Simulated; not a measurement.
Np3+, configuration [Xe] 4f14 5d10 5f4.5 6s1.5 6p6 (fractional occupations, a model configuration). Method: Dirac Kohn-Sham, PBE, spin-unpolarised, spherical densities, finite nucleus; open shells fill j = l - 1/2 first; Fermi nuclear charge, rms radius 5.7436 fm; computed with a radial shooting solver on a logarithmic mesh with Libxc functionals.

Unscreened Slater integrals over Kohn-Sham orbitals (hartree). Large and small components are both included. Empty in this configuration: 5f7/2.

\begin{tabular}{lr}
integral & value \\ \hline
F0(5f5/2,5f5/2) & 0.67734 \\
F2(5f5/2,5f5/2) & 0.33369 \\
F4(5f5/2,5f5/2) & 0.21617 \\
F0(5f5/2,6p3/2) & 0.55328 \\
F2(5f5/2,6p3/2) & 0.24953 \\
G2(5f5/2,6p3/2) & 0.17027 \\
G4(5f5/2,6p3/2) & 0.12509 \\
F0(5f5/2,6p1/2) & 0.60358 \\
G2(5f5/2,6p1/2) & 0.22124 \\
F0(5f5/2,6s1/2) & 0.64324 \\
G3(5f5/2,6s1/2) & 0.21201 \\
F0(5f5/2,5f7/2) & 0.66893 \\
F2(5f5/2,5f7/2) & 0.32918 \\
F4(5f5/2,5f7/2) & 0.21309 \\
G2(5f5/2,5f7/2) & 0.32883 \\
G4(5f5/2,5f7/2) & 0.21291 \\
G6(5f5/2,5f7/2) & 0.15557 \\
F0(6p3/2,6p3/2) & 0.49612 \\
F2(6p3/2,6p3/2) & 0.27265 \\
F0(6p3/2,6p1/2) & 0.52538 \\
G2(6p3/2,6p1/2) & 0.27199 \\
F0(6p3/2,6s1/2) & 0.54607 \\
G1(6p3/2,6s1/2) & 0.32451 \\
F0(6p3/2,5f7/2) & 0.54918 \\
F2(6p3/2,5f7/2) & 0.25085 \\
G2(6p3/2,5f7/2) & 0.17550 \\
G4(6p3/2,5f7/2) & 0.12826 \\
F0(6p1/2,6p1/2) & 0.56338 \\
F0(6p1/2,6s1/2) & 0.59114 \\
G1(6p1/2,6s1/2) & 0.40673 \\
F0(6p1/2,5f7/2) & 0.59818 \\
G4(6p1/2,5f7/2) & 0.16120 \\
F0(6s1/2,6s1/2) & 0.62486 \\
F0(6s1/2,5f7/2) & 0.63665 \\
G3(6s1/2,5f7/2) & 0.21360 \\
F0(5f7/2,5f7/2) & 0.66082 \\
F2(5f7/2,5f7/2) & 0.32503 \\
F4(5f7/2,5f7/2) & 0.21031 \\
F6(5f7/2,5f7/2) & 0.15362 \\
\end{tabular}

Timing: the run behind this took 0.26 s of wall time on one thread (processor not recorded).
